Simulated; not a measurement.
Values are calculated unless marked as measured or tabulated.
Lr, configuration [Rn] 5f14 7s2 7p1. Code: a radial shooting solver on a logarithmic mesh with Libxc functionals. Model: Dirac Kohn-Sham, PBEsol, spin-unpolarised, spherical densities, finite nucleus; open shells fill j = l - 1/2 first; Fermi nuclear charge, rms radius 5.95 fm (estimated from 0.836 A^(1/3) + 0.57 fm).

Radial electron density D(r) = 4 pi r^2 rho(r):

| r (bohr) | D(r) (e/bohr) |
|---|---|
| 0.002216 | 98.10 |
| 0.002621 | 112.8 |
| 0.003076 | 127.0 |
| 0.003638 | 141.4 |
| 0.004304 | 154.2 |
| 0.005091 | 164.4 |
| 0.006023 | 170.7 |
| 0.007124 | 172.5 |
| 0.008428 | 169.6 |
| 0.00997 | 163.0 |
| 0.01179 | 155.1 |
| 0.01395 | 149.1 |
| 0.0165 | 148.8 |
| 0.01952 | 156.6 |
| 0.02309 | 171.9 |
| 0.02732 | 189.9 |
| 0.03232 | 202.7 |
| 0.03823 | 203.4 |
| 0.04522 | 191.2 |
| 0.05349 | 174.6 |
| 0.06328 | 167.7 |
| 0.07485 | 178.2 |
| 0.08855 | 197.4 |
| 0.1039 | 203.9 |
| 0.1229 | 185.4 |
| 0.1454 | 153.0 |
| 0.172 | 135.4 |
| 0.2035 | 143.8 |
| 0.2407 | 154.9 |
| 0.2847 | 140.2 |
| 0.3368 | 102.3 |
| 0.3984 | 69.27 |
| 0.4713 | 57.46 |
| 0.5575 | 57.09 |
| 0.6595 | 53.06 |
| 0.7802 | 42.90 |
| 0.9229 | 31.90 |
| 1.092 | 23.04 |
| 1.291 | 15.96 |
| 1.528 | 10.15 |
| 1.807 | 5.826 |
| 2.138 | 3.196 |
| 2.529 | 1.908 |
| 2.992 | 1.338 |
| 3.511 | 1.015 |
| 4.153 | 0.7078 |
| 4.912 | 0.4251 |
| 5.811 | 0.2137 |
| 6.874 | 0.09025 |
| 8.132 | 0.03228 |
| 9.619 | 0.009601 |
| 11.38 | 0.002266 |
| 13.46 | 0.0004020 |

D(r) has 5 maxima, at r = 0.00696, 0.0356, 0.101, 0.243, 0.544 bohr, and minima at 0.0154, 0.0623, 0.175, 0.502 bohr, inside which lie 2.16, 10.72, 30.23, 64.18 electrons.

Timing: the calculation behind this needed 0.3 s of wall time on one thread (processor not recorded).
